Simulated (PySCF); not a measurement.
**Tm(II) with different ligands**

Computed with PySCF 2.14.0, PBE0, def2-SVP on the ligands, density fitting, scalar-relativistic core potentials, no spin-orbit coupling, vacuum. The metal has lcecp-0-SVP with ECP59. Each complex is relaxed within the symmetry of a template of the same shape. Distances are means of the shortest metal–ligand contacts, charges and spins Mulliken's; removal energies are rigid, with the ligand's formal charge and no counterpoise, so too large; for an anion taken off a cation in vacuum most of it is the attraction of opposite charges, and multiply charged cations can part far more cheaply with an electron moved from ligand to metal. lcecp potentials hold a fixed number of 4f electrons in the core, out of states, spins and gaps.

```tsv
complex	point group	M–first ligand (Å)	charge on M (e)	dipole (D)	removal of one first-named ligand (eV)	strongest infrared band, degenerate modes summed (cm⁻¹)	unstable modes (below −25 cm⁻¹)
TmF2	C2v	2.079	1.07	5.74	10.09	508	0
TmCl2	C2v	2.568	0.81	3.59	8.31	309	0
TmH2	C2v	2.124	0.34	5.85	8.33	1211	0
Tm(BH4)2	nearly D3	2.369	0.62	0.16	7.37	2268	0
Tm(NH2)2	C2v	2.252	0.70	4.77	9.38	446	0
```

Task: What does the calculation give for Tm(CN)2?

Result: point group: C2v, M–first ligand (Å): 2.476, charge on M (e): 1.00, dipole (D): 3.96, removal of one first-named ligand (eV): 7.44, strongest infrared band, degenerate modes summed (cm⁻¹): 311, unstable modes (below −25 cm⁻¹): 0.
```xyz
5

Tm    0.0000    0.0000    0.2483
C     2.4212    0.0000    0.7684
N     3.5802    0.0000    0.9074
C    -2.4212    0.0000    0.7684
N    -3.5802    0.0000    0.9074
```

Moved off a saddle point of the template and relaxed again: Tm(NH2)2. One start shape was tried for each, so a minimum needn't be the lowest isomer.

Time and hardware: 24 timed runs behind this (inputs of 3 to 11 atoms) took 0.2 s to 3.2 min of wall time each (median 6.9 s), on 2 threads of various Arm Neoverse and Intel Xeon processors. The hosts were shared with other jobs, which can slow a run.
